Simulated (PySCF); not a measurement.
**Two-component Hartree-Fock for Pa⁵⁸⁺ (protactinium, charge +58)**

Start: [Ar] 3d10 4s2 4p3; 4p1/2 filled at m_j = -1/2, +1/2; 4p3/2 filled at m_j = +3/2. Calculated with PySCF 2.14 in an even-tempered Gaussian basis (16 s from 9.9 bohr⁻², ratio 2.8; 14 p from 13 bohr⁻², ratio 2.8; 8 d from 23 bohr⁻², ratio 2.8; 4 f from 54 bohr⁻², ratio 3): generalised Hartree-Fock with the X2C-1e Hamiltonian and a Gaussian nucleus; one run each with spin-orbit coupling (SO) switched off, then screened by Boettger's factors.

```
spinor shell  electrons  ε, spin-free (eV)  ε, screened SO (eV)  weight of nominal j (screened SO)  rms radius, screened SO (bohr)
       1s1/2          2          -116726.8            -116644.5                              1.000                          0.0155
       2s1/2          2           -24651.2             -24621.6                              1.000                          0.0628
       2p1/2          2           -21171.8             -23845.9                              1.000                          0.0526
       2p3/2          4           -21171.8             -20202.5                              1.000                          0.0620
       3s1/2          2            -8637.3              -8624.6                              1.000                           0.159
       3p1/2          2            -7644.6              -8286.8                              1.000                           0.150
       3p3/2          4            -7644.6              -7400.0                              1.000                           0.168
       3d3/2          4            -6781.9              -6883.8                              1.000                           0.145
       4s1/2          2            -4127.5              -4123.2                              1.000                           0.330
       4p1/2          2            -3793.1              -3990.9                              1.000                           0.319
       4p3/2          1            -3793.1              -3703.3                              1.000                           0.338
```

Task: Where does 3d5/2 lie, and what is the 3d spin-orbit splitting (screened SO)?

Result: At -6701.1 eV, 182.73 eV above 3d3/2.

```tsv
quantity	spin-free	screened SO
E (hartree)	-24437.45108	-24523.96610
M_J	3/2	3/2
⟨J²⟩	3.750	3.750
⟨L²⟩	0.000	2.718
⟨S²⟩	3.750	1.579
```

Each row is a mean over spinors that exchange with the open shell spreads, by up to 17.744 eV (4s1/2).

Breit and QED terms are absent; they matter most for the inner s and p1/2 levels.

Densities and radii are taken from the X2C orbitals without a picture-change correction, which distorts them close to the nucleus.

Without spin-orbit coupling the j labels of p, d and f shells carry no meaning; the spin-free column gives the mean over the occupied spinors of each nl shell.

Of two timed runs behind this, the shorter needed 6.7 s of wall time and the longer 14 s, on one thread of Arm Neoverse V2. The hosts were shared with other jobs, which can slow a run. Work shared with other runs, such as the integrals, isn't counted.
